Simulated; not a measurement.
Results of a calculation; reference values are marked as such.
All-electron atom: Lv in [Rn] 5f14 6d10 7s2 7p4 (a chosen configuration; the ground configuration is not known).

Code: a radial shooting solver on a logarithmic mesh with Libxc functionals. Model: scalar-relativistic Kohn-Sham, r2SCAN, spin-polarised, spherical densities, finite nucleus; open shells are filled with parallel spins first (spin-orbit coupling, left out, can overturn this in heavy ions); meta-GGA in the generalised Kohn-Sham scheme; Fermi nuclear charge, rms radius 6.12 fm (estimated from 0.836 A^(1/3) + 0.57 fm).

Energy parts (eV):
total: -1405524.19
kinetic: 1924769.38
electron-nucleus: -3803174.91
Hartree: 492740.38
exchange-correlation: -19859.05

Orbitals (lengths in bohr, moments of r in powers of bohr; r(90%) holds 90 % of the orbital's charge):
orbital  occ.  eigenvalue (eV)  r(90%)
1s up       1        -212204.4  0.0176
1s down     1        -212204.3  0.0176
2s up       1        -44056.07  0.0611
2s down     1        -44056.07  0.0611
2p up       3        -32177.41  0.0654
2p down     3        -32177.40  0.0654
3s up       1        -11942.05   0.149
3s down     1        -11942.04   0.149
3p up       3        -8784.122   0.168
3p down     3        -8784.112   0.168
3d up       5        -7007.530   0.160
3d down     5        -7007.521   0.160
4s up       1        -3492.339   0.307
4s down     1        -3492.321   0.307
4p up       3        -2471.064   0.352
4p down     3        -2471.048   0.352
4d up       5        -1793.692   0.372
4d down     5        -1793.674   0.372
4f up       7        -1185.043   0.363
4f down     7        -1185.025   0.363
5s up       1        -946.9731   0.594
5s down     1        -946.9220   0.594
5p up       3        -606.4059   0.696
5p down     3        -606.3683   0.696
5d up       5        -355.5225   0.794
5d down     5        -355.4799   0.794
6s up       1        -193.4145    1.18
6s down     1        -193.2960    1.18
5f up       7        -127.6730   0.955
5f down     7        -127.6129   0.955
6p up       3         -96.3949    1.49
6p down     3         -96.3553    1.49
6d up       5         -27.1958    2.08
6d down     5         -27.0076    2.05
7s up       1         -22.5687    2.86
7s down     1         -21.5159    2.79
7p up       3          -6.0245    4.44
7p down     1          -4.3445    4.69

The highest occupied level is 7p down at -4.344 eV. The spin density at the nucleus is -252.4 e/bohr^3 (1s -6.3, 2s 4.0, 3s 3.2, 4s 1.6, 5s 2.7, 6s 6.0, 7s -263.6). The electron density at the nucleus is 5.914e+07 e/bohr^3 (large components only). Summed over all electrons, <r^2> = 96.38 bohr^2, which gives a Langevin (diamagnetic) susceptibility term of -76.3 x 10^-6 cm^3/mol. The density falls to 0.001 e/bohr^3 at r = 4.89 bohr.

Timing: the calculation behind this took 0.44 s (wall time) on one thread (processor not recorded).
